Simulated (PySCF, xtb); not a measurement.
C₂H₅FO₂Si, SMILES C[Si@H](F)C(=O)O. Other conformers were not sampled.

Harmonic wavenumbers (cm⁻¹) from GFN2-xTB (xtb 6.7.1) at its own minimum, in rising order: 24, 109, 120, 136, 189, 298, 430, 466, 619, 639, 676, 702, 750, 803, 834, 851, 1116, 1210, 1367, 1461, 1468, 1760, 2356, 3023, 3043, 3048, 3381.

Q: What does PBE0-D3(BJ)/def2-SVP run with PySCF give at its own minimum? (The exact figures need the calculation; the answer reports its results.)

A: 37, 123, 150, 176, 241, 309, 423, 496, 670, 704, 725, 768, 776, 841, 884, 938, 1197, 1267, 1365, 1421, 1425, 1840, 2271, 3064, 3173, 3178, 3733. Paired by order, the mean absolute difference is 62 cm⁻¹ and the zero-point energies are 44.1 and 46.0 kcal/mol.
